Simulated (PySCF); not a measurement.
Substituent effects on chemical shifts

Parent skeleton `[CH3:1][CH2:2][C:3](=[O:4])[NH:5][CH3:6]`; one hydrogen on atom 2 is replaced by X. Hydrogens on one atom are averaged.

- GFN2-xTB geometry
- σ from GIAO-PBE0/pcSseg-1
- program: PySCF 2.14
- gas phase, one conformer, equivalent nuclei averaged, relativity neglected

Scale: ¹³C (σref 186.93), ¹H (σref 31.72) against TMS; ¹⁷O (σref 336.08) against H2O; ¹⁵N (σref 267.73) against NH3 (reference shieldings calculated alike).

Parent (X = H): C1 10.4, C2 30.7, C3 172.2, O4 396.8, N5 118.8, C6 26.2, H(C1) 1.14, H(C2) 2.01, H(C6) 3.14 ppm. Effects are Δδ = δ(X) − δ(H), positive for deshielding.

Question: Give Δδ (ppm) for X = OiPr, propynyl, CONH2, CHO.

Answer: 
```csv
X,SMILES,C1,C2,C3,O4,N5,C6,H(C1),H(C2),H(C6)
OiPr,CNC(=O)[C@H](C)OC(C)C,+12.8,+48.7,+3.4,-3.3,-6.4,-0.7,+0.15,+1.77,-0.04
propynyl,CC#C[C@@H](C)C(=O)NC,+13.9,+7.0,+0.8,-1.7,-1.9,+0.3,+0.22,+1.09,-0.07
CONH2,CNC(=O)[C@H](C)C(N)=O,+12.3,+22.6,-1.1,+1.9,-0.4,-0.1,+0.37,+0.61,-0.14
CHO,CNC(=O)[C@@H](C)C=O,+1.7,+24.8,-6.2,-3.3,+1.0,+1.1,+0.38,+0.92,-0.08
```

Question: Which position responds most, and to which substituents?

Answer: C2: from +7.0 ppm with propynyl to +48.7 ppm with OiPr.

Unscaled 17O shifts of doubly bonded oxygen tend to come out too high, by tens of ppm or more. Experimental scales use liquid or dissolved standards, which lie at an offset from isolated H2O (liquid H2O: subtract about 36 ppm) and NH3 (liquid NH3: subtract about 20 ppm).

Cost: 5 timed runs behind this (PBE0/pcSseg-1 NMR shielding; inputs of 15 to 25 atoms) took 16 to 62 s of wall time each (median 29 s), on one thread of Arm Neoverse V1 or Arm Neoverse V2 (where recorded). Some hosts were shared with other jobs, which can slow a run.
